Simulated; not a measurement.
The polonium ion Po3+, configuration [Hg] 7p1 (not the ground configuration). Calculated with a radial shooting solver on a logarithmic mesh with Libxc functionals: scalar-relativistic Kohn-Sham, r2SCAN, spin-polarised, spherical densities, finite nucleus; open shells are filled with parallel spins first (spin-orbit coupling, left out, can overturn this in heavy ions); meta-GGA in the generalised Kohn-Sham scheme; Fermi nuclear charge, rms radius 5.5628 fm. Some entries of the table are withheld. Estimate them.

| orbital | occ. | eigenvalue (hartree) | <r^2> (bohr^2) | <r> (bohr) |
|---|---|---|---|---|
| 1s up | 1 | -3430.844 | 0.0003357 | 0.01554 |
| 1s down | 1 | -3430.844 | 0.0003357 | 0.01554 |
| 2s up | 1 | -621.4253 | 0.005074 | 0.06538 |
| 2s down | 1 | -621.4252 | 0.005074 | 0.06538 |
| 2p up | 3 | -530.3218 | 0.004360 | 0.05968 |
| 2p down | 3 | -530.3216 | 0.004360 | 0.05968 |
| 3s up | 1 | -152.2415 | 0.03253 | 0.1686 |
| 3s down | 1 | -152.2414 | 0.03253 | 0.1686 |
| 3p up | 3 | -126.1969 | 0.03392 | 0.1710 |
| 3p down | 3 | -126.1968 | 0.03392 | 0.1710 |
| 3d up | 5 | -100.3490 | 0.02816 | 0.1552 |
| 3d down | 5 | -100.3489 | 0.02816 | 0.1552 |
| 4s up | 1 | -36.65168 | 0.1544 | 0.3700 |
| 4s down | 1 | -36.65132 | 0.1544 | 0.3700 |
| 4p up | 3 | -28.08446 | 0.1772 | 0.3950 |
| 4p down | 3 | -28.08409 | 0.1772 | 0.3950 |
| 4d up | 5 | -18.35620 | 0.1977 | 0.4141 |
| 4d down | 5 | -18.35577 | 0.1977 | 0.4141 |
| 4f up | 7 | -7.69723 | 0.2190 | 0.4290 |
| 4f down | 7 | -7.69674 | 0.2190 | 0.4290 |
| 5s up | 1 | -7.68853 | 0.7376 | 0.8118 |
| 5s down | 1 | -7.68747 | 0.7377 | 0.8119 |
| 5p up | 3 | -5.25229 | 0.9551 | 0.9213 |
| 5p down | 3 | -5.25142 | 0.9548 | 0.9212 |
| 5d up | 5 | -2.49666 | 1.532 | 1.156 |
| 5d down | 5 | -2.49455 | 1.530 | 1.156 |
| 6s up | 1 | -1.75543 | 3.944 | 1.880 |
| 6s down | 1 | -1.75272 | 3.978 | 1.888 |
| 6p up | 0 | (1) | 5.893 | 2.289 |
| 6p down | 0 | (2) | 5.738 | 2.267 |
| 7s up | 0 | -0.70022 | 19.60 | 4.229 |
| 6d up | 0 | -0.66171 | 14.01 | 3.527 |
| 6d down | 0 | -0.60828 | 11.15 | 3.149 |
| 7p up | 1 | -0.56099 | (3) | 4.767 |

Answer. 
(1) 6p up eigenvalue (hartree): -1.20279
(2) 6p down eigenvalue (hartree): -1.20101
(3) 7p up <r^2> (bohr^2): 25.06

The calculation behind this needed 0.32 s of wall time on one thread (processor not recorded).
